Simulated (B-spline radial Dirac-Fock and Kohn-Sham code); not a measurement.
## Satellites and hypersatellites of the K lines of Fm⁹⁺

System: Fm⁹⁺, configuration [Rn] 5f5.

Method: Dirac-Fock (average of configuration) total-energy differences with a finite nucleus, the Breit interaction including its frequency dependence, and self-energy and vacuum-polarisation corrections. Computed with a radial finite-basis atomic code. Each two-hole energy is an average over J within one jj subconfiguration, not an observable level; in light atoms, where LS coupling holds, the j-resolved values are not observed lines, and for a K spectator the Kα1 hypersatellite is nearly forbidden. The model has no electron correlation.

Lines without a spectator: Kα2 (K-L2) 115275.4 eV, Kα1 (K-L3) 121049.2 eV, Kβ3 (K-M2) 135127.8 eV, Kβ1 (K-M3) 136497.7 eV. Shifts in eV with one spectator hole (a dash: not computed, or left out as unreliable):

```csv
spectator hole,Kα2,Kα1,Kβ3,Kβ1
K (1s),+1639.1,+1892.3,+2164.0,+2225.6
L2 (2p1/2),+244.1,+369.7,–,+607.1
L3 (2p3/2),+116.5,+152.7,+337.4,–
M2 (3p1/2),–,+65.6,+105.0,+127.0
M3 (3p3/2),+20.67,–,+65.5,+70.9
M4 (3d3/2),+5.17,+3.83,–,–
M5 (3d5/2),-1.37,+5.21,–,–
```
